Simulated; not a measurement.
Reaction (formal exchange of groups at the Al–Si bond): `[AlH2][SiH]([SiH3])Cl` + `CCCN` → `C[CH]([AlH2])CN` + `[SiH3][SiH2]Cl`

Program: an electronic-structure code. Geometries: PBE0-D4/def2-TZVP. ΔE: electronic, gas phase. CCSD(T)/CBS is the MP2 limit (def2-TZVPP, def2-QZVPP) plus CCSD(T) − MP2 in def2-TZVPP, frozen cores. Functionals use def2-TZVPP. B3LYP here is the variant with VWN-RPA as its local correlation; programs differ in this. Each species was taken in one conformer, which may not be the lowest.

| level | ΔE (kJ/mol) | difference from CCSD(T)/CBS |
| --- | --- | --- |
| PBE-D4 | 42.1 | 10.1 |
| r2SCAN-D4 | 35.9 | 3.9 |
| ωB97X-V | 32.2 | 0.2 |
| ωB97M-V | 25.6 | -6.4 |
| PBE | 44.1 | 12.1 |
| B3LYP | 36.6 | 4.6 |
| MP2/def2-TZVPP | 24.7 | -7.3 |
| CCSD(T)/def2-TZVPP | 32.0 | 0.0 |
| MP2/def2-QZVPP | 24.4 | -7.6 |
| MP2/CBS(def2) | 24.7 | -7.3 |
| CCSD(T)/CBS | 32.0 | 0 |

Largest T1 diagnostic among the species: 0.012.

The D4 term adds −3.1 kJ/mol with B3LYP and −1.5 kJ/mol with PBE0; it sums over pairs of atoms, weighted by their polarisabilities, and B3LYP, whose exchange is more repulsive, gets the larger term. In def2-TZVPP, CCSD(T) changes the Hartree–Fock value by −4.9 kJ/mol (the triples alone add −0.7 kJ/mol) and MP2 changes it by −12.2 kJ/mol.

CCSD(T)/CBS has its own doubt, a few kJ/mol and more with outer-core shells, so smaller differences from it don't rank the levels.

Wall-clock times of runs on species here (8 to 15 atoms): PBE-D4/def2-TZVPP single point (4 runs), 1.9 to 4.7 s each; B97M-V/def2-TZVPP single point (3 runs), 7 to 21 s each; MP2/def2-QZVPP single point (4 runs), 12 to 37 s each; CCSD(T)/def2-TZVPP single point (4 runs), 23 s to 14 min each. They ran on 2 to 4 threads of Arm Neoverse V1 or Arm Neoverse V2 (where recorded). Some hosts were shared, and the program was a development build.
